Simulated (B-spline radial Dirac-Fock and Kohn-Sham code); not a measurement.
Photoemission from Rf at 10700 eV, detector at θ = 54.7°, φ = 0°

System: atomic rutherfordium, configuration 1s2 2s2 2p6 3s2 3p6 3d10 4s2 4p6 4d10 4f14 5s2 5p6 5d10 5f14 6s2 6p6 6d2 7s2 (predicted ground configuration). These are calculated numbers from an atomic code on a B-spline grid; the model is Dirac-Hartree-Slater photoionisation with a Latter tail; cross sections with all multipoles, angular parameters from the dipole term and its interference with E2. Thresholds are orbital energies of the model. For linearly polarised light dσ/dΩ = σ/(4π) [1 + β P₂(cos θ) + (δ + γ cos²θ) sin θ cos φ], with θ from the polarisation vector and φ the angle between the beam and the projection of the electron momentum on the plane normal to the polarisation. The dipole factor is 1 + βP₂ and the non-dipole term is the rest of the bracket. Open shells are filled statistically over j.

| subshell | threshold (eV) | σ (kb) | β | γ | δ | dipole factor | non-dipole term | dσ/dΩ (kb/sr) |
| --- | --- | --- | --- | --- | --- | --- | --- | --- |
| 3s | 8160.4 | 4.92 | 1.53 | 1.40 | -0.005 | 1.001 | +0.377 | 0.540 |
| 3p1/2 | 7738.1 | 7.61 | 1.42 | 0.35 | 0.009 | 1.001 | +0.103 | 0.668 |
| 3p3/2 | 6009.1 | 17.3 | 1.51 | -0.10 | 0.025 | 1.001 | -0.007 | 1.37 |
| 3d3/2 | 5336.0 | 16.7 | 1.27 | 0.37 | 0.142 | 1.001 | +0.215 | 1.61 |
| 3d5/2 | 5013.5 | 20.7 | 1.26 | 0.63 | 0.126 | 1.001 | +0.274 | 2.10 |
| 4s | 2237.0 | 1.72 | 1.63 | 0.32 | -0.013 | 1.001 | +0.075 | 0.147 |
| 4p1/2 | 2034.3 | 2.36 | 1.68 | 0.04 | -0.018 | 1.001 | -0.005 | 0.187 |
| 4p3/2 | 1554.2 | 4.72 | 1.71 | 0.06 | 0.030 | 1.002 | +0.040 | 0.392 |
| 4d3/2 | 1232.7 | 3.67 | 1.44 | 0.84 | 0.118 | 1.001 | +0.325 | 0.388 |
| 4d5/2 | 1149.2 | 4.57 | 1.30 | 1.00 | 0.116 | 1.001 | +0.369 | 0.499 |
| 4f5/2 | 724.3 | 0.933 | 0.92 | 1.58 | 0.344 | 1.001 | +0.712 | 0.127 |
| 4f7/2 | 700.3 | 1.10 | 0.87 | 1.61 | 0.356 | 1.001 | +0.728 | 0.151 |
| 5s | 534.8 | 0.522 | 1.65 | 0.17 | -0.014 | 1.001 | +0.034 | 0.0430 |
| 5p1/2 | 447.8 | 0.667 | 1.71 | 0.06 | -0.018 | 1.002 | +0.002 | 0.0533 |
| 5p3/2 | 318.3 | 1.26 | 1.75 | 0.12 | 0.031 | 1.002 | +0.057 | 0.106 |
| 5d3/2 | 190.0 | 0.825 | 1.46 | 0.93 | 0.111 | 1.001 | +0.344 | 0.0883 |
| 5d5/2 | 170.9 | 1.01 | 1.30 | 1.07 | 0.113 | 1.001 | +0.384 | 0.111 |
| 5f5/2 | 25.85 | 0.142 | 0.91 | 1.59 | 0.335 | 1.001 | +0.707 | 0.0193 |
| 5f7/2 | 22.61 | 0.163 | 0.86 | 1.61 | 0.348 | 1.001 | +0.724 | 0.0224 |
| 6s | 82.15 | 0.112 | 1.65 | 0.13 | -0.014 | 1.001 | +0.025 | 0.00911 |
| 6p1/2 | 54.49 | 0.122 | 1.71 | 0.07 | -0.018 | 1.002 | +0.005 | 0.00973 |
| 6p3/2 | 32.79 | 0.193 | 1.75 | 0.13 | 0.031 | 1.002 | +0.061 | 0.0163 |
| 6d3/2 | 4.78 | 0.0100 | 1.47 | 0.94 | 0.110 | 1.001 | +0.347 | 0.00107 |
| 6d5/2 | 3.72 | 0.0101 | 1.30 | 1.08 | 0.113 | 1.001 | +0.387 | 0.00112 |
| 7s | 7.35 | 0.0104 | 1.65 | 0.13 | -0.014 | 1.001 | +0.024 | 0.000849 |
